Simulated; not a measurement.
Program: an electronic-structure code.

The input (input.yaml):

```yaml
crystal:
  periodic: [false, false, false]
  atoms:
    - { symbol: Ga, position_ang: [0.023581, 0.177537, 0.05977] }
    - { symbol: H, position_ang: [-0.058259, 0.794413, 1.496309] }
    - { symbol: H, position_ang: [1.414623, -0.000299, -0.63408] }
    - { symbol: H, position_ang: [-1.290977, -0.1571, -0.720214] }
    - { symbol: P, position_ang: [0.20206, -3.09325, 1.199919] }
    - { symbol: H, position_ang: [-0.653918, -2.833993, 0.101951] }
    - { symbol: H, position_ang: [1.372739, -2.636867, 0.547294] }
    - { symbol: H, position_ang: [-0.060549, -1.859641, 1.852453] }
basis:
  gaussian: { orbitals: def2-SVP }
hamiltonian:
  xc: { name: BHLYP }
  dispersion: d4
neb:
  order_check: false
  images: 7
  f_tol: 0.5
  max_iterations: 8
  final_atoms:
    - { symbol: Ga, position_ang: [0.11672219, -0.71141976, -0.14542021] }
    - { symbol: H, position_ang: [-0.18498728, 0.66409741, 1.98849424] }
    - { symbol: H, position_ang: [1.41742655, 0.14146701, -0.3081207] }
    - { symbol: H, position_ang: [-1.28022938, -0.15026783, -0.56712581] }
    - { symbol: P, position_ang: [0.25730564, -2.8551434, 0.74873276] }
    - { symbol: H, position_ang: [-0.62214632, -3.45254099, -0.18622461] }
    - { symbol: H, position_ang: [1.44817151, -3.22015275, 0.07604667] }
  initial_path: idpp
```

Run as:

```bash
$ dft run input.yaml --threads 1 --pin off --max-ram 2048MiB --backend cpu --events-out ev --progress --plain --runs-dir out
```

Q: What does the program answer?

A: The input was rejected before any iteration.

```
Error: invalid value for `neb.final_atoms`: lists 7 atoms but crystal.atoms has 8 — the final endpoint must contain the same atoms in the same order
```

Time and hardware: the BHLYP-D4/def2-SVP path search behind this (8 atoms in its input) lasted 0.06 s of wall time on one thread of Arm Neoverse V1. The host was shared, and the program was a development build.
